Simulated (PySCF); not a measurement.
Several orderings of computed values.

Each SMILES stands for a single optimised conformer of the isolated species, non-relativistic unless stated; the electronic structure was computed with PySCF and density fitting.

The conformers computed, where there is a choice (atom-mapped SMILES and torsion angles):
- `[CH:1]#[C:2][Si@H:3]([NH2:4])[NH:5][SiH3:6]`: C2–Si3–N5–Si6 -55°, H–N4–Si3–C2 -66°, H–N4–Si3–C2 68°
- `[N:1]#[C:2][C@H:3]([SiH3:4])[SiH2:5][NH2:6]`: C2–C3–Si5–N6 54°, H–N6–Si5–C3 176°, H–N6–Si5–C3 -45°
- `[NH2:1][Si@@H:2]1[N:3]=[CH:4][C@@H:5]1[SiH3:6]`: H–N1–Si2–N3 -103°, H–N1–Si2–N3 35°
- `[N:1]#[C:2][CH2:3][Si@H:4]([NH2:5])[SiH3:6]`: C2–C3–Si4–N5 180°, H–N5–Si4–C3 -171°, H–N5–Si4–C3 49°
- `[CH3:1][SiH2:2][Si@@H:3]([NH2:4])[C:5]#[N:6]`: C1–Si2–Si3–N4 -63°, H–N4–Si3–Si2 164°, H–N4–Si3–Si2 -53°
- `[N:1]#[C:2][SiH2:3][NH:4][CH2:5][SiH3:6]`: C2–Si3–N4–C5 66°, Si3–N4–C5–Si6 149°
- `[CH2:1]=[CH:2][Si@@:3]([F:4])([O:5][SiH3:6])[CH:7]1[CH2:8][CH2:9][CH2:10]1`: C1–C2–Si3–F4 -128°, C2–Si3–O5–Si6 101°, C2–Si3–C7–C8 -58°
- `[CH2:1]=[CH:2][Si@@H:3]1[C@@H:4]([CH2:5][F:6])[CH2:7][Si@H:8]1[O:9][CH3:10]`: C1–C2–Si3–C4 -138°, Si3–C4–C5–F6 -62°, C7–Si8–O9–C10 179°
- `[CH3:1][C:2](=[O:3])[C@@H:4]([SiH3:5])[SiH2:6]/[CH:7]=[CH:8]\[CH2:9][F:10]`: C1–C2–C4–Si5 122°, C2–C4–Si6–C7 46°, C4–Si6–C7–C8 77°, C7–C8–C9–F10 -11°
- `[CH3:1][Si@:2]([NH2:3])([SiH3:4])[C:5]#[N:6]`: H–N3–Si2–C1 164°, H–N3–Si2–C1 -55°
- `[H]/[N:3]=[C:2](\[CH3:1])[CH:4][O:5][CH:6]([F:7])[F:8]`: C1–C2–C4–O5 180°, C2–C4–O5–C6 8°, C4–O5–C6–F7 -154°
- `[F:1][C@@H:2]1[CH2:3][C@@H:4]1[SH:5]`: H–S5–C4–C3 -57°

The conformers of `C[SiH2]C[C@@H]1CC(=O)[SiH2][C@H]1F`, `CCO[SiH2]N([SiH3])[SiH](N)N` and `C=C[C@@H]1[C@@H](F)CC[Si@@H]1O[SiH3]` aren't listed.

Task: Rank by dipole moment, lowest first (PBE0/def2-SVPD at GFN2-xTB geometries).
A. `C[SiH2][Si@@H](N)C#N`
B. `[Si@@H]([SiH3])(CC#N)N`
C. `N[Si@@H]1N=C[C@@H]1[SiH3]`
D. `N#C[C@H]([SiH3])[SiH2]N`
E. `C#C[Si@H](N)N[SiH3]`

Result: E (1.36 D), C (1.59 D), D (3.45 D), A (4.23 D), B (5.03 D).

Task: Rank by electronic spatial extent ⟨r²⟩ about the centre of nuclear charge, highest first (PBE0/def2-SVPD at GFN2-xTB geometries).
A. `[SiH3][Si@@H](N)CC#N`
B. `C(N[SiH2]C#N)[SiH3]`
C. `[Si@H](N)(C#N)[SiH2]C`
D. `N#C[C@H]([SiH3])[SiH2]N`

Result: B (1419 bohr²), A (1100 bohr²), C (1080 bohr²), D (976 bohr²).

Task: Rank by HOMO energy, highest first (PBE0/pcSseg-1 at GFN2-xTB geometries).
A. `C=C[Si@@H]1[C@@H](CF)C[Si@H]1OC`
B. `C=C[Si@@](F)(O[SiH3])C1CCC1`
C. `CC(=O)[C@@H]([SiH3])[SiH2]/C=C\CF`
D. `O=C1[SiH2][C@@H](F)[C@H](C[SiH2]C)C1`

Result: D (-6.75 eV), A (-6.94 eV), C (-7.09 eV), B (-7.74 eV).

Task: By how much do the two ends of that ranking differ?

Result: By 0.99 eV, between `C[SiH2]C[C@@H]1CC(=O)[SiH2][C@H]1F` and `C=C[Si@@](F)(O[SiH3])C1CCC1`.

Task: Rank by HOMO–LUMO gap, highest first (PBE0/pcSseg-1 at GFN2-xTB geometries).
A. `C=C[Si@@H]1[C@@H](CF)C[Si@H]1OC`
B. `C=C[Si@@](F)(O[SiH3])C1CCC1`
C. `[Si@@H]1(O[SiH3])[C@H](C=C)[C@H](CC1)F`
D. `C[SiH2]C[C@@H]1CC(=O)[SiH2][C@H]1F`
E. `CC(=O)[C@@H]([SiH3])[SiH2]/C=C\CF`
F. `CCO[SiH2]N([SiH3])[SiH](N)N`

Result: F (7.72 eV), B (7.24 eV), C (6.97 eV), A (6.46 eV), E (6.36 eV), D (5.34 eV).

Task: Give the two extremes of that set in kcal/mol.

Result: `C[SiH2]C[C@@H]1CC(=O)[SiH2][C@H]1F`: 123 kcal/mol; `CCO[SiH2]N([SiH3])[SiH](N)N`: 178 kcal/mol.

Task: Rank by lowest triplet excitation (Tamm–Dancoff), highest first (TDA PBE0/def2-SVPD at GFN2-xTB geometries).
A. `C[Si@](N)([SiH3])C#N`
B. `C#C[Si@H](N)N[SiH3]`
C. `N#C[C@H]([SiH3])[SiH2]N`
D. `N#CC[Si@H](N)[SiH3]`
E. `N1[Si@@H](N)[C@@H]([SiH3])C=1`

Result: C (6.03 eV), D (5.58 eV), A (5.08 eV), B (4.94 eV), E (3.56 eV).

Task: Give the two extremes of that set in kJ/mol.

Result: `N[Si@@H]1N=C[C@@H]1[SiH3]`: 343 kJ/mol; `N#C[C@H]([SiH3])[SiH2]N`: 581 kJ/mol.

Task: Rank by smallest rotational constant, lowest first (GFN2-xTB).
A. `N[Si@@H]1N=C[C@@H]1[SiH3]`
B. `[H]/N=C(\C)[CH]OC(F)F` [radical]
C. `F[C@@H]1C[C@@H]1S`
D. `C[SiH2][Si@@H](N)C#N`
E. `C=C[Si@@](F)(O[SiH3])C1CCC1`
F. `C[Si@](N)([SiH3])C#N`
G. `CC(=O)[C@@H]([SiH3])[SiH2]/C=C\CF`
H. `N#C[SiH2]NC[SiH3]`

Result: G (0.567 GHz), E (0.639 GHz), H (0.779 GHz), B (1.047 GHz), D (1.198 GHz), F (1.354 GHz), A (1.410 GHz), C (2.398 GHz).

Cost: 15 timed runs behind this (inputs of 10 to 24 atoms) took 14 s to 2.5 min of wall time each (median 55 s), on one thread of various Arm Neoverse processors (where recorded). Of these: TDDFT PBE0/def2-SVPD (7 runs, 14 atoms), 50 to 59 s each; PBE0/pcSseg-1 NMR shielding (6 runs, 23 to 24 atoms), 61 s to 2.5 min each. This isn't a like-for-like benchmark. Some hosts were shared, so the times are rough.
